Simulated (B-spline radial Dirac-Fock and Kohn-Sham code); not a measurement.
Core and valence levels of Bk⁶⁵⁺

System: berkelium as Bk⁶⁵⁺ in the configuration [Ar] 3d10 4s2 4p2; nuclear rms radius 5.8153 fm (A = 247).

Input of the calculation (task.json; shells as n, l, electrons):

```json
{"items": [{
  "Z": 97,
  "q": 65,
  "cfg": [[1, 0, 2], [2, 0, 2], [2, 1, 6], [3, 0, 2], [3, 1, 6], [3, 2, 10], [4, 0, 2], [4, 1, 2]],
  "A": 247,
  "rrms": 5.8153,
  "do": ["binding"]
}]}
```

Command: `python xray_run.py task.json out`

Method: Dirac-Fock ΔSCF + Breit + QED. Computed with an atomic code on a B-spline grid. The model has no electron correlation. Energies are counted from the vacuum level.

All terms are in eV, carry their sign (relaxation lowers the binding energy) and add up to the binding energy; ⟨r⟩ is the mean radius of the orbital in the initial state.

```
subshell  −ε (Koopmans)  relaxation    Gaunt  retardation      QED  binding energy  ⟨r⟩ (bohr)
       K       136723.3      -64.13  -640.09        61.75  -310.10        135770.7       0.013
      L1        29564.0      -23.53   -82.00         6.65   -53.44         29411.7       0.052
      L2        28690.6      -29.07  -135.63        12.15    -5.76         28532.3       0.042
      L3        23668.5      -22.75   -84.02        20.41    -7.43         23574.7       0.053
      M1        10512.2       -4.52   -18.97         1.77   -13.06         10477.5       0.133
      M2        10124.6       -5.57   -30.12         2.39    -1.88         10089.4       0.125
      M3         8890.5       -4.04   -18.64         4.70    -2.22          8870.3       0.143
      M4         8314.9       -5.76   -14.17         1.50     0.75          8297.2       0.123
      M5         8070.7       -5.12   -10.41         1.64     0.16          8056.9       0.128
      N1         5122.4       -0.50    -6.72         0.76    -4.46          5111.5       0.265
    N2,3         4677.1       -0.47    -7.73         1.54    -0.74          4669.7       0.285
```

For the deepest level, K (1s), the Breit terms make up -0.426 % of the binding energy, QED -0.228 % and orbital relaxation -0.047 %.

Going to the tabulated ground configuration of the next ion removes an electron from N2,3 (4p), computed at 4669.7 eV. NIST lists 4940 ± 30 eV as the ionisation energy of this species (theoretical), +270.32 eV from the computed value. Where a p, d or f shell is open in either ion the computed value averages over both j values and all terms, while the table refers to the lowest levels; that difference holds spin-orbit splitting (largest in heavy or highly charged ions), term energies where several electrons share open shells, and correlation, and it can reach 10 % or more.
